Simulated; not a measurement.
`CC[O][InH][Cl]` + `N=C=O` → `O=C=[N][InH][Cl]` + `CCO`  (ligand exchange at the In–O bond)

Isolated molecules relaxed with PBE0-D4/def2-TZVP; ΔE leaves out vibrations. CCSD(T)/CBS is the MP2 limit (def2-TZVPP, def2-QZVPP) plus CCSD(T) − MP2 in def2-TZVPP, frozen cores. This one scheme is used for every species. Functionals use def2-TZVPP. Elements past krypton have def2 core potentials. For In outer-core shells are correlated without core-valence functions, which leaves a few kJ/mol of doubt a bond. Each species was taken in one conformer, which may not be the lowest.

CCSD(T)/CBS gives -7.4 kcal/mol.

(1) Another level gave -7.7 kcal/mol. Which?
A. PBE-D4/def2-TZVPP
B. CCSD/def2-TZVPP
C. ωB97X-V/def2-TZVPP
D. revPBE/def2-TZVPP

Largest T1 diagnostic among the species: 0.018.

Answers

(1) C. ωB97X-V -7.7, PBE-D4 -5.1, CCSD/def2-TZVPP -9.1, revPBE -6.7 kcal/mol.

In def2-TZVPP, CCSD(T) changes the Hartree–Fock value by +5.6 kcal/mol (the triples alone add +1.0 kcal/mol) and MP2 changes it by +5.4 kcal/mol. From PBE to PBE0 (25 % exact exchange), in def2-TZVPP and without D4, ΔE moves by −2.7 kcal/mol.

CCSD(T)/CBS has its own doubt, a few kJ/mol and more with outer-core shells, so smaller differences from it don't rank the levels.

Wall-clock times of runs on species here (4 to 11 atoms): PBE-D4/def2-TZVPP single point (4 runs), 1.1 to 2.1 s each; PBE0-D4/def2-TZVP vibrational analysis (4 runs), 16 s to 2.2 min each. They ran on 2 to 4 threads of Intel Xeon 6975P-C (where recorded). Some hosts were shared, and the program was a development build.
